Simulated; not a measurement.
SiH3(NHiPr) (C3H11NSi), relaxed as a singlet with RKS r2SCAN-D4/def2-SVP, starting from the GFN2-xTB geometry. Force threshold 0.02 eV/Å.

Another isomer (singlet) lies 0.40 eV lower at PBE0-D4/def2-TZVP; other spin states weren't run for this one.

Start:

```csv
atom,x (Å),y (Å),z (Å)
C1,-0.4666,-0.7112,0.2011
C2,-1.5156,0.2122,0.8291
C3,0.7470,-0.8366,1.1120
N4,-0.0733,-0.2558,-1.1170
Si5,1.0675,0.9794,-1.4736
H6,0.8312,2.2757,-0.8139
H7,2.3998,0.5107,-1.0887
H8,0.9519,1.1468,-2.9216
H9,-0.8469,-0.3333,-1.7605
H10,-0.9133,-1.7103,0.0813
H11,-1.0967,1.2068,0.9631
H12,-1.8311,-0.1706,1.7966
H13,-2.3894,0.2896,0.1851
H14,1.1713,0.1440,1.3116
H15,0.4589,-1.2927,2.0561
H16,1.5052,-1.4544,0.6391
```

Question: Estimate the energy that the relaxation releases and the steps that it takes.

Answer: 0.09 eV, in 8 steps; 12 s on 4 threads of Intel Xeon on a shared host. No frequencies were taken in this run, so the end may be a saddle point.

Question: Does the start keep its bonding?

Answer: By distances, no bond broke or formed. The bond that changes most is Si5–H7, from 1.46 to 1.50 Å (atoms count from 1).

Question: Predict the relaxed structure.

Answer: 
```xyz
16

C    -0.4847   -0.7070    0.2150
C    -1.5680    0.1717    0.8470
C     0.7425   -0.8083    1.1140
N    -0.0989   -0.2376   -1.1157
Si    1.1070    0.9541   -1.4951
H     0.9835    2.2642   -0.7667
H     2.4920    0.4589   -1.2253
H     0.9527    1.2180   -2.9566
H    -0.8608   -0.3000   -1.7863
H    -0.8981   -1.7291    0.1015
H    -1.1892    1.1948    1.0095
H    -1.8992   -0.2316    1.8183
H    -2.4510    0.2396    0.1910
H     1.1939    0.1862    1.2821
H     0.4702   -1.2132    2.1004
H     1.5080   -1.4607    0.6669
```
Bond lengths: 2 × C–C 1.52 to 1.53 Å; 1 × N–Si 1.74 Å; 1 × C–N 1.46 Å; 7 × C–H 1.10 to 1.11 Å; 3 × H–Si 1.49 to 1.50 Å; 1 × H–N 1.02 Å.
